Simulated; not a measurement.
`CBC(C)=O` + `BN[SiH3]` → `BN(C)[SiH3]` + `BC(C)=O`  (substitution at a C–B bond)

Computed with an electronic-structure code on PBE0-D4/def2-TZVP structures; ΔE is electronic, products minus reactants. CCSD(T)/CBS adds triple-zeta CCSD(T) − MP2 to the extrapolated MP2 energy (def2 sets, frozen cores). DFT in def2-TZVPP. B3LYP here is the variant with VWN-RPA as its local correlation; programs differ in this. One conformer a species, not always the lowest. Close contacts that the SMILES don't draw, and that count in the energies: O···B 1.75 Å in `BC(C)=O`.

`CBC(C)=O`:

Cartesian coordinates in Å:
```
C -1.425 0.528 1.151
B 0.087 0.222 0.952
C 0.760 0.247 -0.457
C 0.989 -0.822 -1.470
O 1.112 1.407 -0.621
H -1.895 -0.423 1.444
H -1.610 1.211 1.983
H -1.943 0.888 0.261
H 0.815 0.054 1.890
H 1.581 -1.626 -1.023
H 1.499 -0.424 -2.349
H 0.030 -1.262 -1.760
```

`BN[SiH3]`:

Z-matrix (Å, degrees):
```
Si
N 1 1.745
H 1 1.487 2 110.4
H 1 1.480 2 107.6 3 -120.5
H 1 1.487 2 110.4 3 119.0
B 2 1.399 1 126.7 3 120.4
H 2 1.011 1 116.7 3 -59.6
H 6 1.198 2 119.6 1 -180.0
H 6 1.198 2 119.0 1 -0.0
```

`BN(C)[SiH3]`:

```xyz
12

B     1.444    0.654    0.427
N     0.179    0.154    0.115
C    -1.036    0.713    0.696
Si   -0.053   -1.179   -0.996
H     2.410    0.160   -0.078
H     1.539    1.571    1.196
H    -0.780    1.533    1.368
H    -1.705    1.097   -0.080
H    -1.584   -0.044    1.266
H    -0.757   -2.287   -0.295
H     1.262   -1.633   -1.498
H    -0.920   -0.738   -2.121
```

`BC(C)=O`:

Cartesian coordinates in Å:
```
B -1.438 0.178 -0.621
C -0.137 -0.071 0.129
C 1.315 -0.057 0.341
O -0.982 -0.509 0.924
H -1.978 1.235 -0.491
H -1.830 -0.658 -1.378
H 1.671 0.975 0.262
H 1.588 -0.484 1.307
H 1.793 -0.610 -0.473
```

```csv
level,ΔE (kcal/mol)
ωB97X-V,18.5
PBE,18.5
B3LYP,20.9
SCS-MP2/def2-QZVPP,18.7
```

Problem. What does CCSD(T)/CBS give? (An estimate is asked.)

Solution. Computed: +19.2 kcal/mol. The listed levels differ from it by -0.7, -0.7, 1.7, -0.5 kcal/mol.

Largest T1 diagnostic among the species: 0.017.

The D4 term adds −0.8 kcal/mol with B3LYP and −0.4 kcal/mol with PBE0; it sums over pairs of atoms, weighted by their polarisabilities, and B3LYP, whose exchange is more repulsive, gets the larger term. In def2-TZVPP, CCSD(T) changes the Hartree–Fock value by −6.2 kcal/mol (the triples alone add −1.1 kcal/mol) and MP2 changes it by −6.9 kcal/mol.

CCSD(T)/CBS has its own doubt, a few kJ/mol and more with outer-core shells, so smaller differences from it don't rank the levels.

Wall-clock times of runs on species here (9 to 12 atoms): PBE0-D4/def2-TZVPP single point (4 runs), 1 to 4.9 s each; wB97X-V/def2-TZVPP single point (4 runs), 3.1 to 14 s each; MP2/def2-QZVPP single point (4 runs), 6 to 41 s each; PBE0-D4/def2-TZVP relaxation (4 runs), 9 to 77 s each; PBE0-D4/def2-TZVP vibrational analysis (3 runs), 32 s to 3.8 min each; CCSD(T)/def2-TZVPP single point (4 runs), 13 s to 11 min each. They ran on 2 to 4 threads of Arm Neoverse N1 or Arm Neoverse V2 (where recorded). Some hosts were shared, so the times are rough. The program was a development build.
